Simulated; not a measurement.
Values are calculated unless marked as measured or tabulated.
Species: Kr III. Configuration: [Ar] 3d10 4s2 4p4 (the NIST ground configuration). Code: a radial shooting solver on a logarithmic mesh with Libxc functionals. Model: scalar-relativistic Kohn-Sham, PBE, spin-polarised, spherical densities, point nucleus; open shells are filled with parallel spins first.

Normalised radial functions P(r) = r R(r), r in bohr:

| r | 4p up |
|---|---|
| 0.003086 | 0.0019 |
| 0.003535 | 0.0024 |
| 0.004018 | 0.0030 |
| 0.004603 | 0.0038 |
| 0.005232 | 0.0048 |
| 0.005994 | 0.0062 |
| 0.006812 | 0.0078 |
| 0.007805 | 0.0100 |
| 0.008871 | 0.0125 |
| 0.01016 | 0.0159 |
| 0.01155 | 0.0199 |
| 0.01323 | 0.0252 |
| 0.01504 | 0.0313 |
| 0.01723 | 0.0392 |
| 0.01958 | 0.0482 |
| 0.02244 | 0.0597 |
| 0.02571 | 0.0734 |
| 0.02922 | 0.0885 |
| 0.03347 | 0.1069 |
| 0.03804 | 0.1264 |
| 0.04359 | 0.1490 |
| 0.04954 | 0.1716 |
| 0.05675 | 0.1957 |
| 0.06451 | 0.2172 |
| 0.0739 | 0.2364 |
| 0.08399 | 0.2486 |
| 0.09623 | 0.2520 |
| 0.1094 | 0.2429 |
| 0.1253 | 0.2168 |
| 0.1424 | 0.1744 |
| 0.1632 | 0.1093 |
| 0.1854 | 0.0304 |
| 0.2125 | -0.0679 |
| 0.2415 | -0.1668 |
| 0.2766 | -0.2676 |
| 0.3144 | -0.3460 |
| 0.3602 | -0.3977 |
| 0.4127 | -0.4039 |
| 0.4691 | -0.3604 |
| 0.5374 | -0.2602 |
| 0.6108 | -0.1202 |
| 0.6998 | 0.0648 |
| 0.7953 | 0.2564 |
| 0.9112 | 0.4574 |
| 1.036 | 0.6245 |
| 1.186 | 0.7602 |
| 1.348 | 0.8346 |
| 1.545 | 0.8489 |
| 1.756 | 0.8028 |
| 2.012 | 0.7022 |
| 2.286 | 0.5763 |
| 2.62 | 0.4320 |
| 2.977 | 0.3052 |
| 3.411 | 0.1932 |
| 3.877 | 0.1144 |
| 4.441 | 0.0584 |
| 5.048 | 0.0275 |
| 5.783 | 0.0106 |

4p up: eigenvalue -31.848 eV, 2 radial nodes at r = 0.194, 0.669 bohr, <r> = 1.73 bohr, 90 % of the charge inside 2.57 bohr.

Timing: the calculation behind this needed 0.2 s (wall time) on one thread (processor not recorded).
